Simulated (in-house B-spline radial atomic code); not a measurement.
A calculation on Nb VIII (Nb7+): its settings, and results tabulated from the run. All numbers are computed (scalar-relativistic (X2C) B97-1, spin-polarised, spherical fractional occupations; Fermi nucleus of rms radius 4.324 fm) with an all-electron radial atomic-structure program (B-spline basis), not measured.

Command:
```bash
python run_scf.py task.json out
```
Settings (nuclear radius in fm, mass in u):
```
Z                41
configuration    [Ar] 3d10 4s2 4p4
hamiltonian      x2c
method           b97_1
spin_polarised   True
nucleus          fermi
rms_radius       4.324
atomic_mass      92.90637
speed_of_light   137.035999084
```

Output (hartree, bohr):
```
 radial grid: 66 intervals, B-splines of order 8, outer radius 13.5065 bohr

 iter        energy (Eh)    residual
    1       -3799.300344    5.87e-01
    2       -3804.121441    4.28e-01
    3       -3805.961344    8.78e-02
    4       -3806.057964    1.89e-02
    5       -3806.061659    1.12e-02
    6       -3806.063132    4.55e-04
    7       -3806.063134    4.28e-05
    8       -3806.063134    1.61e-06
    9       -3806.063134    7.17e-08

 total energy                     -3806.06313
 kinetic                            3940.0711
 electron-nucleus                  -9056.5250
 Hartree                            1426.6440
 exact exchange                      -24.0205
 exchange-correlation                -92.2327

 orbital      occ     eigenvalue          <r>       <r^2>       <1/r>       r_max
 1s up      1.000      -696.6052    0.0356081  0.00172149     43.7316     0.02292
 1s down    1.000      -696.5884    0.0356075  0.00172143     43.7323     0.02292
 2s up      1.000      -101.5413     0.157583   0.0293386     9.77238      0.1331
 2s down    1.000      -101.5301     0.157575   0.0293349     9.77248      0.1331
 2p up      3.000       -91.0806     0.137534   0.0231337     9.29775      0.1062
 2p down    3.000       -91.0619     0.137542   0.0231358     9.29708      0.1063
 3s up      1.000       -20.4932     0.441703    0.223653     3.31075      0.3952
 3s down    1.000       -20.4747     0.441624    0.223486     3.30982      0.3953
 3p up      3.000       -17.0504     0.444004    0.229538     3.11126      0.3889
 3p down    3.000       -17.0265     0.443991     0.22942     3.10998      0.3891
 3d up      5.000       -11.4210     0.430311    0.222805     2.86727      0.3335
 3d down    5.000       -11.4013     0.429624    0.221845     2.86957      0.3336
 4s up      1.000        -5.9277      1.08765     1.32832     1.25894       1.004
 4s down    1.000        -5.7596      1.09129     1.33963     1.25725       1.002
 4p up      3.000        -4.9106       1.1692     1.54301     1.14799        1.07
 4p down    1.000        -4.6931      1.18202     1.58002     1.13639       1.073
```


Caution: exact exchange at fractional occupations of open shells leaves self-interaction of up to several eV.

One-electron X2C: radii and densities carry no picture-change correction, so inner-shell <1/r> comes out high (for 1s by about 2 % at Z = 33, 5 % at 54, 10 % at 75, 30 % at 118) and <r> low.

Timing: the calculation behind this took 0.21 s (wall time) on one thread (processor not recorded).
